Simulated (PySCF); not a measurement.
Some computed properties have been withheld. Give your best values.

Compound: CH₉FOSi₃.
Numbering: `[F:1][CH2:2][SiH2:3][O:4][SiH2:5][SiH3:6]` (hydrogens: H7, H8 on C2; H9, H10 on Si3; H11, H12 on Si5; H13, H14, H15 on Si6)

Conformer (atom-mapped SMILES and torsion angles): `[F:1][CH2:2][SiH2:3][O:4][SiH2:5][SiH3:6]`: F1–C2–Si3–O4 -54°, C2–Si3–O4–Si5 52°, Si3–O4–Si5–Si6 41°.

```tsv
property	level	value
point group	PBE0-D3(BJ)/def2-SVP	C1
rotational constants A, B, C	PBE0-D3(BJ)/def2-SVP	2.371, 1.138, 0.960 GHz
dipole moment	wB97X-D/def2-SVPD	1.59 D
HOMO energy	wB97X-D/def2-SVPD	-9.68 eV
LUMO energy	wB97X-D/def2-SVPD	1.27 eV
lowest singlet excitation	TDDFT wB97X-D/def2-SVPD	?
strongest line among the 10 lowest singlet transitions	TDDFT wB97X-D/def2-SVPD	S6 at 7.85 eV (158 nm, f = 0.263)
lowest triplet excitation (Tamm–Dancoff)	TDA wB97X-D/def2-SVPD	5.73 eV
static isotropic polarisability	wB97X-D/def2-SVPD	?
vertical ionisation energy	ΔSCF wB97X-D/def2-SVPD	9.86 eV
electronic spatial extent ⟨r²⟩ about the centre of nuclear charge	wB97X-D/def2-SVPD	1326 bohr²
core binding energies	ΔSCF SCAN, pcX-2 on the ionised atom, pcseg-1 elsewhere, spin-free X2C, 2p3/2 from a spin–orbit splitting computed afterwards within the 2p shell	?
```

The electronic properties come from PySCF, for the isolated species, density fitting. The structure is a single PBE0-D3(BJ)/def2-SVP conformer in the gas phase; no vibrational or solvent corrections.

Task: What is the lowest singlet excitation?

Result: 6.39 eV (194 nm, f = 0.013).

Task: The core binding energies?

Result: Si2p3/2 106.4 (Si6), Si2p3/2 107.1 (Si5), Si2p3/2 107.5 (Si3), C1s 292.7 (C2), O1s 537.8 (O4), F1s 692.5 (F1), Si1s 1846.1 (Si6), Si1s 1847.0 (Si5), Si1s 1847.4 (Si3) eV.

Task: Give the static isotropic polarisability.

Result: 98.3 au.

The dipole matches unit charges of opposite sign 0.33 Å apart (1 e·Å = 4.8032 D). No computed singlet falls in the visible range (750 to 380 nm, 1.65 to 3.26 eV); S1 lies 3.13 eV above its blue end. With B = h/(8π²I), that is 505.379 GHz u Å² over I, the principal moments of inertia are 213.2, 443.9 and 526.6 u Å² (most abundant isotopes); the inertial defect Ic − Ia − Ib is -130.5 u Å² (zero for a rigid planar frame, negative otherwise). The rotational constants make it an asymmetric top with κ = (2B − A − C)/(A − C) = -0.75, nearer the prolate limit (−1). The ΔSCF ionisation energy exceeds −ε(HOMO) by 0.18 eV with wB97X-D. The principal polarisabilities are 90.2, 96.4 and 108.2 au; their mean is the isotropic value.

For the core-ionisation job (SCAN ΔSCF), time: 69 s of wall time; peak memory 0.70 GiB. Hardware: an Arm Neoverse V1 with one thread, shared host.
